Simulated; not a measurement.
Task: All-electron calculation, scalar-relativistic Kohn-Sham, SCAN, spin-unpolarised, spherical densities, finite nucleus; meta-GGA in the generalised Kohn-Sham scheme; Fermi nuclear charge, rms radius of each element as measured or else 0.836 A^(1/3) + 0.57 fm. Program: a radial shooting solver on a logarithmic mesh with Libxc functionals. Each species is in its NIST ground configuration. Rank Ir, Pt, Au, Po, Pb, Bi, Ta, Hg, Re, Rn, Hf, W, At, Os, Tl by Delta-SCF ionisation energy (eV), largest first.

Result: Rn 12.103, Hg 11.084, At 10.749, Ir 10.413, Os 10.115, Re 9.754, Au 9.447, Po 9.387, W 9.308, Pt 9.286, Ta 8.803, Bi 8.045, Pb 6.717, Hf 6.459, Tl 5.132.

Timing: 30 timed runs behind this took 0.12 to 0.22 s of wall time each (median 0.14 s), on one thread (processor not recorded).
